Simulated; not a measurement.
Family: sandwiches with metal-metal bonds or inorganic rings. Gas-phase values, no solvent. Each species was relaxed from one start; no search for lower structures was made at this level. Multiplicities of some members were assumed. In the def2 sets, heavy atoms carry core potentials.

The HOMO from two functionals at the same geometries (PBE-D3(BJ)/def2-SVP), both: PBE-D3(BJ)/def2-SVPD and B3LYP-D3(BJ)/def2-SVPD. B3LYP has the VWN-RPA correlation part, as in Gaussian.

| species | PBE-D3(BJ)/def2-SVPD (eV) |
|---|---|
| Zn2Cp2 | -5.66 |
| diberyllocene Be2Cp2 | -4.37 |
| Mg2Cp2 | -5.09 |
| Cd2Cp2 | -5.40 |
| Fe(P5)2 | -5.54 |
| dilithium stannole Li2[C4H4Sn] | -4.12 |
| dilithium silole Li2[C4H4Si] | -4.33 |

Q: What does B3LYP-D3(BJ)/def2-SVPD give for each?

A: 
- Zn2Cp2: -6.41
- diberyllocene Be2Cp2: -5.21
- Mg2Cp2: -5.71
- Cd2Cp2: -6.11
- Fe(P5)2: -6.18
- dilithium stannole Li2[C4H4Sn]: -4.66
- dilithium silole Li2[C4H4Si]: -5.15
Over these rows, drawn at random from the members with no instability flagged (it was tested for open shells, ions and some series alone), PBE minus B3LYP-D3(BJ): mean +0.70 eV, from +0.54 eV to +0.84 eV.
